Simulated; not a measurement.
WCp(NO)2(OMe) (C₆H₈N₂O₃W). Total charge 0; triplet. Geometry PBE-D4/def2-SVP; atoms count from 1.

| atom | x (Å) | y (Å) | z (Å) |
| --- | --- | --- | --- |
| W1 | 0.367 | -0.268 | -0.129 |
| C2 | -0.372 | 1.815 | 0.761 |
| C3 | 0.984 | 1.608 | 1.204 |
| C4 | 0.978 | 0.498 | 2.099 |
| C5 | -0.369 | 0.017 | 2.229 |
| C6 | -1.195 | 0.832 | 1.400 |
| H7 | -0.711 | 2.602 | 0.076 |
| H8 | 1.855 | 2.207 | 0.913 |
| H9 | 1.859 | 0.073 | 2.595 |
| H10 | -0.697 | -0.831 | 2.842 |
| H11 | -2.273 | 0.701 | 1.242 |
| N12 | 1.698 | -1.675 | 0.153 |
| O13 | 2.689 | -2.292 | -0.141 |
| N14 | 1.140 | 0.419 | -1.610 |
| O15 | 1.675 | 1.029 | -2.493 |
| O16 | -1.169 | -1.131 | -0.934 |
| C17 | -1.531 | -1.348 | -2.277 |
| H18 | -2.504 | -0.851 | -2.494 |
| H19 | -1.662 | -2.439 | -2.453 |
| H20 | -0.763 | -0.964 | -2.984 |

In the def2 sets W takes a core potential; there is no spin–orbit coupling. Single mean-field runs in def2-TZVP are fitted with def2-universal-jkfit. At PBE0-D4/def2-TZVP a singlet of charge 0 lies 0.60 eV below the triplet, each at its own geometry.

Q: Estimate the Mulliken populations from the PBE0/def2-TZVP orbitals of the program.

A: 
```json
{"atom": "W1", "charge (e)": "0.95", "spin (α − β)": "0.06", "d electrons": "4.01"}
{"atom": "C2", "charge (e)": "-0.18", "spin (α − β)": "0.05", "d electrons": "–"}
{"atom": "C3", "charge (e)": "-0.22", "spin (α − β)": "-0.01", "d electrons": "–"}
{"atom": "C4", "charge (e)": "-0.15", "spin (α − β)": "0.02", "d electrons": "–"}
{"atom": "C5", "charge (e)": "-0.19", "spin (α − β)": "0.03", "d electrons": "–"}
{"atom": "C6", "charge (e)": "-0.14", "spin (α − β)": "0.01", "d electrons": "–"}
{"atom": "H7", "charge (e)": "0.16", "spin (α − β)": "0.00", "d electrons": "–"}
{"atom": "H8", "charge (e)": "0.17", "spin (α − β)": "0.00", "d electrons": "–"}
{"atom": "H9", "charge (e)": "0.16", "spin (α − β)": "0.00", "d electrons": "–"}
{"atom": "H10", "charge (e)": "0.16", "spin (α − β)": "0.00", "d electrons": "–"}
{"atom": "H11", "charge (e)": "0.15", "spin (α − β)": "0.00", "d electrons": "–"}
{"atom": "N12", "charge (e)": "-0.12", "spin (α − β)": "0.81", "d electrons": "–"}
{"atom": "O13", "charge (e)": "-0.18", "spin (α − β)": "0.71", "d electrons": "–"}
{"atom": "N14", "charge (e)": "-0.04", "spin (α − β)": "0.11", "d electrons": "–"}
{"atom": "O15", "charge (e)": "-0.28", "spin (α − β)": "0.11", "d electrons": "–"}
{"atom": "O16", "charge (e)": "-0.43", "spin (α − β)": "0.10", "d electrons": "–"}
{"atom": "C17", "charge (e)": "-0.21", "spin (α − β)": "-0.01", "d electrons": "–"}
{"atom": "H18", "charge (e)": "0.12", "spin (α − β)": "0.00", "d electrons": "–"}
{"atom": "H19", "charge (e)": "0.13", "spin (α − β)": "0.01", "d electrons": "–"}
{"atom": "H20", "charge (e)": "0.14", "spin (α − β)": "0.00", "d electrons": "–"}
```
Mulliken values depend strongly on the basis.

Q: Where does the spin sit?

A: Summed by element: W 0.06, C 0.08, H 0.01, N 0.92, O 0.92, of 2 unpaired in all. Largest on single atoms: N12 0.81, O13 0.71, N14 0.11.

Q: And the Mayer bond orders between heavy atoms (over 0.3)?

A: W1–C2 0.36 (2.38 Å); W1–C3 0.36 (2.38 Å); W1–C4 0.31 (2.43 Å); W1–N12 1.08 (1.96 Å); W1–N14 1.89 (1.81 Å); W1–O15 0.43 (3.00 Å); W1–O16 1.05 (1.94 Å); C2–C3 1.19 (1.44 Å); C2–C6 1.27 (1.43 Å); C3–C4 1.31 (1.43 Å); C4–C5 1.24 (1.44 Å); C5–C6 1.32 (1.43 Å); N12–O13 1.72 (1.20 Å); N14–O15 1.47 (1.20 Å); O16–C17 0.98 (1.41 Å).
